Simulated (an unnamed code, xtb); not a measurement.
## C4H11Si+: which of two structures lies lower

Structure X is a singlet given by its coordinates and structure Y is `CC[Si+](C)C`, a singlet. Both are isolated ions in the gas phase, relaxed with PBE0-D3(BJ)/def2-SVP; the shapes shown needn't be the lowest conformers.

X (Å):

```tsv
atom	x (Å)	y (Å)	z (Å)
C	-2.1770	-0.8966	-1.9699
C	-0.3181	-2.0079	0.4886
C	-1.5502	0.3501	-2.6221
C	-0.4472	0.8513	-1.6971
Si	-0.6293	-1.6313	-1.2765
H	-2.7103	-1.5511	-2.6761
H	-2.8708	-0.6322	-1.1555
H	0.3370	-2.1734	-2.2641
H	0.7541	-1.9623	0.7346
H	-0.6468	-3.0512	0.6598
H	-0.8941	-1.3594	1.1647
H	-1.1281	0.0941	-3.6064
H	-2.2940	1.1417	-2.7947
H	-0.8249	1.2141	-0.7293
H	0.2152	1.6150	-2.1326
H	0.3293	0.0432	-1.4548
```

Close contacts (Å): C1–C3 1.54, C1–Si5 1.85, C2–Si5 1.83, C3–C4 1.52, C1–H6 1.10, C1–H7 1.10, C2–H9 1.10, C2–H10 1.11, C2–H11 1.10, C3–H12 1.10, C3–H13 1.10, C4–H14 1.10, C4–H15 1.10, C4–H16 1.15, Si5–H8 1.48, Si5–H16 1.94.

Y (Å):

| atom | x (Å) | y (Å) | z (Å) |
| --- | --- | --- | --- |
| C | -1.6679 | 1.2445 | -0.6296 |
| C | -1.0716 | -0.1271 | -0.3226 |
| C | 1.0315 | -2.3800 | -1.0893 |
| C | 0.7946 | 0.2297 | -2.8684 |
| Si | 0.2546 | -0.7575 | -1.4252 |
| H | -0.9134 | 2.0425 | -0.5749 |
| H | -2.4516 | 1.4858 | 0.1014 |
| H | -2.1296 | 1.2791 | -1.6270 |
| H | -1.8430 | -0.9259 | -0.3169 |
| H | -0.6526 | -0.1824 | 0.7036 |
| H | 2.1150 | -2.2359 | -0.9233 |
| H | 0.9447 | -3.0250 | -1.9822 |
| H | 0.5992 | -2.8965 | -0.2211 |
| H | 1.6279 | -0.2257 | -3.4211 |
| H | -0.0634 | 0.3636 | -3.5533 |
| H | 1.0779 | 1.2459 | -2.5410 |

**Question.** Estimate E(Y) − E(X) at the level CCSD(T)/def2-SVP + ΔMP2/def2-TZVPP.

**Answer.** Calculated at CCSD(T)/def2-SVP + ΔMP2/def2-TZVPP: E(Y) − E(X) = −59.8 kJ/mol, so structure Y lies lower.

The same difference at several levels:

```
                             level              geometry  E(Y) − E(X) (kJ/mol)  departure from the last row (kJ/mol)  job, with rough time for the two
              PBE0-D3(BJ)/def2-SVP  PBE0-D3(BJ)/def2-SVP                   −60.4                                  −0.7             optimisation, 2.3 min
                       HF/def2-SVP  PBE0-D3(BJ)/def2-SVP                   −74.0                                 −14.2           part of the CCSD(T) run
                      MP2/def2-SVP  PBE0-D3(BJ)/def2-SVP                   −58.4                                  +1.4           part of the CCSD(T) run
                  CCSD(T)/def2-SVP  PBE0-D3(BJ)/def2-SVP                   −55.6                                  +4.2                      single point
CCSD(T)/def2-SVP + ΔMP2/def2-TZVPP  PBE0-D3(BJ)/def2-SVP                   −59.8                                                      single point, 63 s
```

None of the levels shown reverses the order. The largest departure from CCSD(T)/def2-SVP + ΔMP2/def2-TZVPP is that of HF/def2-SVP, 14.2 kJ/mol. Levels run at GFN2-xTB geometries aren't shown. The last row adds to CCSD(T) the change of the MP2 difference between the two basis sets, here −4.2 kJ/mol.

With harmonic frequencies from PBE0-D3(BJ)/def2-SVP (ideal gas, rigid rotor, one conformer each, 298.15 K, 1 atm): on the last row, ΔE + ΔZPE = −62.4 kJ/mol. A mode under 50 cm⁻¹ makes harmonic enthalpies and free energies unreliable, so none is given.

The correlated steps freeze 9 core orbitals. Run with the unnamed code; the last row on 2 threads of Arm Neoverse V1 on a shared host.

Timing: on 2 threads of Arm Neoverse V1. The machines were shared, so the times are rough. The unnamed code was a development build.
